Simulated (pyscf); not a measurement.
H₃C–CH₂–Be–NH₂ (SMILES C[CH2][Be][NH2]), singlet

Gas-phase minimum from PySCF at ωB97X-D3(BJ)/def2-SVP, one conformer. 

```
C
H 1 1.1083
H 1 1.1083 2 104.07
C 1 1.5399 2 109.43 3 -116.85
H 4 1.1033 1 111.65 2 177.18
H 4 1.1033 5 106.63 1 -122.21
H 4 1.1040 5 107.00 6 -114.23
Be 1 1.6907 2 108.63 3 115.50
N 8 1.5091 3 152.87 1 179.57
H 9 1.0159 8 125.69 3 -31.85
H 9 1.0159 10 108.68 8 179.30
```
Charge 0, spin multiplicity 1.

Properties at ωB97X-D3(BJ)/def2-SVP:

```yaml
harmonic_wavenumbers_unscaled: 77, 124, 170, 276, 406, 472, 542, 589, 710, 935, 963, 1041, 1208, 1253, 1358, 1406, 1433, 1484, 1495, 1550, 3031, 3046, 3074, 3125, 3134, 3621, 3698 cm⁻¹
zero_point_energy: 57.5 kcal/mol
rotational_symmetry_number: 1
Entropy of this conformer at 298 K and 1 atm, rigid rotor and harmonic oscillator, modes under 100 cm⁻¹ raised to 100: 320.5 J/(mol K)
dipole_moment: 1.30 D
```

Single-point totals, which compare only within one level (MP2 and CC freeze the 1s cores of C and N, but correlate Be 1s):

```tsv
level	total energy (hartree)
ωB97X-D3(BJ)/def2-TZVP	-150.09963
PBE/def2-TZVP	-149.79282
r²SCAN/def2-TZVP	-149.91639
B3LYP-D3(BJ)/def2-TZVP	-150.04230
PBE0-D3(BJ)/def2-TZVP	-149.82413
M06-2X/def2-TZVP	-149.94469
ωB97M-D3(BJ)/def2-TZVP	-150.05864
HF/def2-TZVPP	-148.99031
MP2/def2-TZVPP	-149.63632
CCSD/def2-TZVPP	-149.67732
CCSD(T)/def2-TZVPP	-149.70158
```

Soft torsions are taken as harmonic, which can shift the entropy by several J/(mol K). The CCSD(T) − MP2 part came from the unnamed code, without density fitting, on the same reference.
